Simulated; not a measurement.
Values are calculated unless marked as measured or tabulated.
All-electron atom: Cn in [Rn] 5f14 6d10 7s2 (a chosen configuration; the ground configuration is not known).

Code: a radial shooting solver on a logarithmic mesh with Libxc functionals. Model: Dirac Kohn-Sham, XLYP, spin-unpolarised, spherical densities, point nucleus.

Energy parts (eV):
part                       energy
total                 -1293314.99
kinetic                1895238.54
electron-nucleus      -3629602.70
Hartree                 460386.17
exchange-correlation    -19337.00

Orbitals (lengths in bohr, moments of r in powers of bohr; r(max) is where P^2 peaks):
orbital  occ.  eigenvalue (eV)       <r>    r(max)
1s1/2       2        -192987.5  0.009717  0.005186
2s1/2       2        -39219.15   0.03995   0.03435
2p1/2       2        -37966.19   0.03114   0.02249
2p3/2       4        -27054.63   0.04461   0.03458
3s1/2       2        -10488.94    0.1062   0.09919
3p1/2       2        -9938.580   0.09847   0.09051
3p3/2       4        -7299.362    0.1225    0.1139
3d3/2       4        -6535.516    0.1044   0.08611
3d5/2       6        -6088.066    0.1109   0.09180
4s1/2       2        -2987.675    0.2281    0.2200
4p1/2       2        -2730.308    0.2243    0.2149
4p3/2       4        -1978.945    0.2682    0.2578
4d3/2       4        -1607.827    0.2596    0.2438
4d5/2       6        -1487.468    0.2711    0.2547
4f5/2       6        -1000.392    0.2504    0.2082
4f7/2       8        -965.0107    0.2558    0.2128
5s1/2       2        -769.9354    0.4518    0.4387
5p1/2       2        -657.5694    0.4605    0.4439
5p3/2       4        -442.7384    0.5468    0.5246
5d3/2       4        -287.4815    0.5785    0.5422
5d5/2       6        -257.3373    0.6042    0.5648
5f5/2       6         -74.6999    0.7035    0.6084
5f7/2       8         -68.3921    0.7206    0.6209
6s1/2       2        -136.1087    0.9259    0.8707
6p1/2       2         -96.4427    0.9927    0.9174
6p3/2       4         -52.2478     1.232     1.114
6d3/2       4          -9.9568     1.670     1.347
6d5/2       6          -6.7935     1.836     1.436
7s1/2       2          -9.4244     2.460     2.064
7p1/2       0          -2.7471     3.407     2.577

The highest occupied level is 6d5/2 at -6.794 eV. Summed over all electrons, <r^2> = 79.01 bohr^2, which gives a Langevin (diamagnetic) susceptibility term of -62.6 x 10^-6 cm^3/mol. The density falls to 0.001 e/bohr^3 at r = 4.33 bohr.

The calculation behind this took 0.33 s on one thread (processor not recorded).
